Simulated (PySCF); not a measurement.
PySCF input file for Sc(OH) (HOSc), SMILES [OH][Sc], CAM-B3LYP/def2-TZVPD. Coordinates come from a PBE-D3(BJ)/def2-TZVP optimisation. The spin state was assumed, not searched.

```python
import numpy as np
from pyscf import gto, scf, dft, lo
from pyscf.data import radii
from pyscf.prop.polarizability import rks as pol

mol = gto.M(
    atom='''
    Sc    0.00000000    0.00000000    0.56980909
    O     0.00000000    0.00000000   -1.22228968
    H     0.00000000    0.00000000   -2.18767350
    ''',
    basis='def2-TZVPD',
    charge=0,
    spin=0,
    symmetry=True,
    symmetry_subgroup='C2v',
    max_memory=1600,
    verbose=4,
)
mf = dft.RKS(mol, xc='cam-b3lyp').density_fit(auxbasis='def2-universal-jkfit')
mf.grids.level = 3
mf.conv_tol = 1e-10
mf.max_cycle = 100
mf.kernel()
mf.analyze()

# [left out here: the lines that compute and print the populations, bond orders and multipoles]
```

Output:

```
PySCF version 2.14.0

[INPUT] verbose = 4
[INPUT] num. atoms = 3
[INPUT] num. electrons = 30
[INPUT] charge = 0
[INPUT] spin (= nelec alpha-beta = 2S) = 0
[INPUT] symmetry True subgroup C2v
[INPUT] Mole.unit = angstrom
[INPUT] Symbol           X                Y                Z      unit          X                Y                Z       unit  Magmom
[INPUT]  1 Sc     0.000000000000   0.000000000000   0.569809090000 AA    0.000000000000   0.000000000000   1.076783123388 Bohr   0.0
[INPUT]  2 O      0.000000000000   0.000000000000  -1.222289680000 AA    0.000000000000   0.000000000000  -2.309792740082 Bohr   0.0
[INPUT]  3 H      0.000000000000   0.000000000000  -2.187673500000 AA    0.000000000000   0.000000000000  -4.134103764969 Bohr   0.0

nuclear repulsion = 58.0228705938616
point group symmetry = Coov, use subgroup C2v
symmetry origin: [ 0.00000000e+00  0.00000000e+00 -3.14954353e-09]
symmetry axis x: [1. 0. 0.]
symmetry axis y: [0. 1. 0.]
symmetry axis z: [0. 0. 1.]
num. orbitals of irrep A1 = 44
num. orbitals of irrep A2 = 9
num. orbitals of irrep B1 = 22
num. orbitals of irrep B2 = 22
number of shells = 35
number of NR pGTOs = 161
number of NR cGTOs = 97
basis = def2-TZVPD
ecp = {}


[settings echo left out]
init E= -836.338426204732
HOMO (A1) = -0.282020321107029  LUMO (A2) = -0.257151603373464  gap/eV = 0.67671
cycle= 1 E= -836.366109671069  delta_E= -0.0277  |g|= 0.979  |ddm|= 2.04
HOMO (A1) = -0.136001858054009  LUMO (B2) = 0.0147857439379164  gap/eV = 4.10314
cycle= 2 E= -836.254237497102  delta_E= 0.112  |g|=  1.3  |ddm|=    2
HOMO (A1) = -0.185010485786854  LUMO (A1) = -0.00856269743059927  gap/eV = 4.80139
cycle= 3 E= -836.551754132964  delta_E= -0.298  |g|= 0.233  |ddm|= 0.862
HOMO (A1) = -0.205358755422999  LUMO (A2) = -0.030049850416531  gap/eV = 4.77040
cycle= 4 E= -836.561800090371  delta_E= -0.01  |g|= 0.0443  |ddm|= 0.228
HOMO (A1) = -0.203061242465004  LUMO (A2) = -0.0226151133855846  gap/eV = 4.91019
cycle= 5 E= -836.562338814104  delta_E= -0.000539  |g|= 0.00989  |ddm|= 0.07
HOMO (A1) = -0.203587137938371  LUMO (A2) = -0.0245364971705171  gap/eV = 4.87222
cycle= 6 E= -836.562383244473  delta_E= -4.44e-05  |g|= 0.00391  |ddm|= 0.0181
HOMO (A1) = -0.204062557853518  LUMO (A2) = -0.0261189195324034  gap/eV = 4.84209
cycle= 7 E= -836.562398720975  delta_E= -1.55e-05  |g|= 0.00139  |ddm|= 0.0202
HOMO (A1) = -0.204117022231216  LUMO (A2) = -0.0264862431995765  gap/eV = 4.83358
cycle= 8 E= -836.562400942954  delta_E= -2.22e-06  |g|= 0.000462  |ddm|= 0.01
HOMO (A1) = -0.204169731430099  LUMO (A2) = -0.0266561915839954  gap/eV = 4.83039
cycle= 9 E= -836.562401134286  delta_E= -1.91e-07  |g|= 8.31e-05  |ddm|= 0.00353
HOMO (A1) = -0.204184253608219  LUMO (A2) = -0.0266860814146065  gap/eV = 4.82997
cycle= 10 E= -836.562401140707  delta_E= -6.42e-09  |g|= 1.09e-05  |ddm|= 0.000571
HOMO (A1) = -0.204183474775874  LUMO (A2) = -0.0266863558980242  gap/eV = 4.82994
cycle= 11 E= -836.562401140823  delta_E= -1.16e-10  |g|= 3.49e-06  |ddm|= 5.54e-05
HOMO (A1) = -0.204183494976917  LUMO (A2) = -0.0266863823141595  gap/eV = 4.82994
cycle= 12 E= -836.562401140824  delta_E= -1.25e-12  |g|= 1e-06  |ddm|= 9.52e-06
HOMO (A1) = -0.204183548285108  LUMO (A2) = -0.0266865788214228  gap/eV = 4.82994
Extra cycle  E= -836.562401140824  delta_E=    0  |g|= 1.38e-06  |ddm|= 2.42e-06
converged SCF energy = -836.562401140824
**** SCF Summaries ****
Total Energy =                        -836.562401140824477
Nuclear Repulsion Energy =              58.022870593861590
One-electron Energy =                -1260.023717662953004
Two-electron Energy =                  365.438445928266901
Two-electron Coulomb Energy =          413.327608324084679
DFT Exchange-Correlation Energy =      -47.889162395817799
HOMO-LUMO gap [eV] =                     4.829938553456501
Wave-function symmetry = A1
occupancy for each irrep:     A1   A2   B1   B2
                               9    0    3    3
**** MO energy ****
MO #1 (A1 #1), energy= -161.830966357664 occ= 2
MO #2 (A1 #2), energy= -19.2041817811808 occ= 2
MO #3 (A1 #3), energy= -17.7474806756374 occ= 2
MO #4 (B1 #1), energy= -14.6743334070438 occ= 2
MO #5 (B2 #1), energy= -14.6743334070438 occ= 2
MO #6 (A1 #4), energy= -14.662417135711 occ= 2
MO #7 (A1 #5), energy= -2.22758342205881 occ= 2
MO #8 (A1 #6), energy= -1.41700091359615 occ= 2
MO #9 (B1 #2), energy= -1.41352441891969 occ= 2
MO #10 (B2 #2), energy= -1.4135244189197 occ= 2
MO #11 (A1 #7), energy= -1.04025435759316 occ= 2
MO #12 (A1 #8), energy= -0.56616574323342 occ= 2
MO #13 (B1 #3), energy= -0.411905227666199 occ= 2
MO #14 (B2 #3), energy= -0.411905227666201 occ= 2
MO #15 (A1 #9), energy= -0.204183548285108 occ= 2
MO #16 (A2 #1), energy= -0.0266865788214228 occ= 0
MO #17 (A1 #10), energy= -0.0266865466662156 occ= 0
MO #18 (A1 #11), energy= -0.018095288105445 occ= 0
MO #19 (B1 #4), energy= -0.0178633726659436 occ= 0
MO #20 (B2 #4), energy= -0.0178633726659401 occ= 0
MO #21 (A1 #12), energy= 0.0182116861712076 occ= 0
MO #22 (B1 #5), energy= 0.0255719093891127 occ= 0
MO #23 (B2 #5), energy= 0.0255719093891154 occ= 0
MO #24 (A1 #13), energy= 0.077127494026064 occ= 0
MO #25 (B1 #6), energy= 0.0928925476614975 occ= 0
MO #26 (B2 #6), energy= 0.092892547661501 occ= 0
MO #27 (A1 #14), energy= 0.0974890587080066 occ= 0
MO #28 (A2 #2), energy= 0.104016351394454 occ= 0
MO #29 (A1 #15), energy= 0.104016705113126 occ= 0
MO #30 (B1 #7), energy= 0.116061917544402 occ= 0
MO #31 (B2 #7), energy= 0.11606191754441 occ= 0
MO #32 (A1 #16), energy= 0.125409107898907 occ= 0
MO #33 (A1 #17), energy= 0.168341065846498 occ= 0
MO #34 (B1 #8), energy= 0.1831830029641 occ= 0
MO #35 (B2 #8), energy= 0.183183002964097 occ= 0
MO #36 (A1 #18), energy= 0.272759580072218 occ= 0
MO #37 (B1 #9), energy= 0.324851931194045 occ= 0
MO #38 (B2 #9), energy= 0.324851931194068 occ= 0
MO #39 (A1 #19), energy= 0.32957053928655 occ= 0
MO #40 (A1 #20), energy= 0.389238351004894 occ= 0
MO #41 (A2 #3), energy= 0.409987969490272 occ= 0
MO #42 (A1 #21), energy= 0.409988152295308 occ= 0
MO #43 (B1 #10), energy= 0.432223618130414 occ= 0
MO #44 (B2 #10), energy= 0.432223618130416 occ= 0
MO #45 (A2 #4), energy= 0.444695359139471 occ= 0
MO #46 (A1 #22), energy= 0.444695703165628 occ= 0
MO #47 (A1 #23), energy= 0.475442400850837 occ= 0
MO #48 (A1 #24), energy= 0.549585368194535 occ= 0
MO #49 (B1 #11), energy= 0.587256709338869 occ= 0
MO #50 (B2 #11), energy= 0.587256709338884 occ= 0
MO #51 (B1 #12), energy= 0.736612097495639 occ= 0
MO #52 (B2 #12), energy= 0.736612097495634 occ= 0
MO #53 (A1 #25), energy= 0.797651889566772 occ= 0
MO #54 (A1 #26), energy= 0.884348145076515 occ= 0
MO #55 (B1 #13), energy= 0.988708197128879 occ= 0
MO #56 (B2 #13), energy= 0.988708197128877 occ= 0
MO #57 (A1 #27), energy= 1.06010163149116 occ= 0
MO #58 (A2 #5), energy= 1.06010192743179 occ= 0
MO #59 (B1 #14), energy= 1.10987594574669 occ= 0
MO #60 (B2 #14), energy= 1.10987594574669 occ= 0
MO #61 (A1 #28), energy= 1.14616001076917 occ= 0
MO #62 (A1 #29), energy= 1.21262342927954 occ= 0
MO #63 (B1 #15), energy= 1.28578601714029 occ= 0
MO #64 (B2 #15), energy= 1.28578601714031 occ= 0
MO #65 (A1 #30), energy= 1.42311306179354 occ= 0
MO #66 (B1 #16), energy= 1.56016682858672 occ= 0
MO #67 (B2 #16), energy= 1.56016682858672 occ= 0
MO #68 (A1 #31), energy= 1.57454036947333 occ= 0
MO #69 (A2 #6), energy= 1.57454106443719 occ= 0
MO #70 (A1 #32), energy= 1.7084786999733 occ= 0
MO #71 (B1 #17), energy= 1.75159401385295 occ= 0
MO #72 (B2 #17), energy= 1.75159401385295 occ= 0
MO #73 (A2 #7), energy= 1.77297685580797 occ= 0
MO #74 (A1 #33), energy= 1.77297702174281 occ= 0
MO #75 (A1 #34), energy= 1.83865457300711 occ= 0
MO #76 (A1 #35), energy= 2.3443890722592 occ= 0
MO #77 (B1 #18), energy= 2.45752025655775 occ= 0
MO #78 (B2 #18), energy= 2.45752025655775 occ= 0
MO #79 (B1 #19), energy= 2.84941825504652 occ= 0
MO #80 (B2 #19), energy= 2.84941825504652 occ= 0
MO #81 (A1 #36), energy= 2.86315468936623 occ= 0
MO #82 (A1 #37), energy= 3.25771711501744 occ= 0
MO #83 (A1 #38), energy= 3.70348910278525 occ= 0
MO #84 (A1 #39), energy= 4.07202614268306 occ= 0
MO #85 (A2 #8), energy= 5.18680565509433 occ= 0
MO #86 (A1 #40), energy= 5.18682442445505 occ= 0
MO #87 (B1 #20), energy= 5.20155323746701 occ= 0
MO #88 (B2 #20), energy= 5.20155323746702 occ= 0
MO #89 (B1 #21), energy= 5.55536796790973 occ= 0
MO #90 (B2 #21), energy= 5.55536796790973 occ= 0
MO #91 (A2 #9), energy= 6.43180821908745 occ= 0
MO #92 (A1 #41), energy= 6.4318441357274 occ= 0
MO #93 (A1 #42), energy= 6.53604021458737 occ= 0
MO #94 (B1 #22), energy= 6.64327588432131 occ= 0
MO #95 (B2 #22), energy= 6.64327588432133 occ= 0
MO #96 (A1 #43), energy= 7.26760972451685 occ= 0
MO #97 (A1 #44), energy= 43.9045068698634 occ= 0
 ** Mulliken pop on meta-lowdin orthogonal AOs  **
 ** Mulliken pop  **
pop of  0 Sc 1s           2.00000
pop of  0 Sc 2s           1.99985
pop of  0 Sc 3s           1.99979
pop of  0 Sc 4s           1.66775
pop of  0 Sc 5s           0.00214
pop of  0 Sc 6s           0.00018
pop of  0 Sc 2px          1.99996
pop of  0 Sc 2py          1.99996
pop of  0 Sc 2pz          1.99996
pop of  0 Sc 3px          1.99971
pop of  0 Sc 3py          1.99971
pop of  0 Sc 3pz          1.99852
pop of  0 Sc 4px          0.00463
pop of  0 Sc 4py          0.00463
pop of  0 Sc 4pz          0.02383
pop of  0 Sc 5px          0.00037
pop of  0 Sc 5py          0.00037
pop of  0 Sc 5pz          0.00073
pop of  0 Sc 6px          0.00009
pop of  0 Sc 6py          0.00009
pop of  0 Sc 6pz          0.00027
pop of  0 Sc 3dxy         0.00000
pop of  0 Sc 3dyz         0.19141
pop of  0 Sc 3dz^2        0.56521
pop of  0 Sc 3dxz         0.19141
pop of  0 Sc 3dx2-y2      0.00000
pop of  0 Sc 4dxy         0.00000
pop of  0 Sc 4dyz         0.00007
pop of  0 Sc 4dz^2        0.00404
pop of  0 Sc 4dxz         0.00007
pop of  0 Sc 4dx2-y2      0.00000
pop of  0 Sc 5dxy         0.00000
pop of  0 Sc 5dyz         0.00008
pop of  0 Sc 5dz^2        0.00052
pop of  0 Sc 5dxz         0.00008
pop of  0 Sc 5dx2-y2      0.00000
pop of  0 Sc 6dxy         0.00000
pop of  0 Sc 6dyz         0.00000
pop of  0 Sc 6dz^2        0.00015
pop of  0 Sc 6dxz         0.00000
pop of  0 Sc 6dx2-y2      0.00000
pop of  0 Sc 4f-3         0.00000
pop of  0 Sc 4f-2         0.00000
pop of  0 Sc 4f-1         0.00101
pop of  0 Sc 4f+0         0.00113
pop of  0 Sc 4f+1         0.00101
pop of  0 Sc 4f+2         0.00000
pop of  0 Sc 4f+3         0.00000
pop of  1 O 1s            1.99995
pop of  1 O 2s            1.64612
pop of  1 O 3s            0.00591
pop of  1 O 4s            0.00203
pop of  1 O 5s            0.00093
pop of  1 O 6s            0.00023
pop of  1 O 2px           1.79473
pop of  1 O 2py           1.79473
pop of  1 O 2pz           1.42610
pop of  1 O 3px           0.00457
pop of  1 O 3py           0.00457
pop of  1 O 3pz           0.00271
pop of  1 O 4px           0.00004
pop of  1 O 4py           0.00004
pop of  1 O 4pz           0.00170
pop of  1 O 5px           0.00035
pop of  1 O 5py           0.00035
pop of  1 O 5pz           0.00098
pop of  1 O 3dxy          0.00000
pop of  1 O 3dyz          0.00001
pop of  1 O 3dz^2         0.00333
pop of  1 O 3dxz          0.00001
pop of  1 O 3dx2-y2       0.00000
pop of  1 O 4dxy          0.00000
pop of  1 O 4dyz          0.00000
pop of  1 O 4dz^2         0.00150
pop of  1 O 4dxz          0.00000
pop of  1 O 4dx2-y2       0.00000
pop of  1 O 5dxy          0.00000
pop of  1 O 5dyz          0.00000
pop of  1 O 5dz^2         0.00201
pop of  1 O 5dxz          0.00000
pop of  1 O 5dx2-y2       0.00000
pop of  1 O 4f-3          0.00000
pop of  1 O 4f-2          0.00000
pop of  1 O 4f-1          0.00024
pop of  1 O 4f+0          0.00091
pop of  1 O 4f+1          0.00024
pop of  1 O 4f+2          0.00000
pop of  1 O 4f+3          0.00000
pop of  2 H 1s            0.62320
pop of  2 H 2s            0.01033
pop of  2 H 3s            0.00623
pop of  2 H 2px           0.00255
pop of  2 H 2py           0.00255
pop of  2 H 2pz           0.00105
pop of  2 H 3px           0.00018
pop of  2 H 3py           0.00018
pop of  2 H 3pz           0.00071
 [note: PySCF takes these on meta-Lowdin orbitals]
 ** Mulliken atomic charges  **
charge of    0Sc =      0.34127
charge of    1O =     -0.69429
charge of    2H =      0.35302
Dipole moment(X, Y, Z, Debye):  0.00000,  0.00000, -0.31341
Mulliken charges [ 0.2549 -0.5024  0.2475] spin [0. 0. 0.]
lowdin charges [ 0.5887 -0.5995  0.0109] spin [0. 0. 0.]
meta_lowdin charges [ 0.3413 -0.6943  0.353 ] spin [0. 0. 0.]
IAO charges [ 0.3269 -0.6993  0.3725] spin [0. 0. 0.]
bond order Sc1-O2: Mayer 0.834, Wiberg (Lowdin) 2.466
bond order Sc1-H3: Mayer 0.099, Wiberg (Lowdin) 0.165
bond order O2-H3: Mayer 0.927, Wiberg (Lowdin) 1.326
dipole / D [ 0.      0.     -0.3134] traceless quadrupole (Buckingham) / D A [[-3.5747  0.      0.    ]
 [ 0.     -3.5747  0.    ]
 [ 0.      0.      7.1495]]
ESP charges [ 0.2277 -0.6912  0.4635]
Isotropic polarizability 115.593891164
Polarizability anisotropy 9.37795616425
```

The run converged.

Cost: about 10 core-seconds (a rough figure).
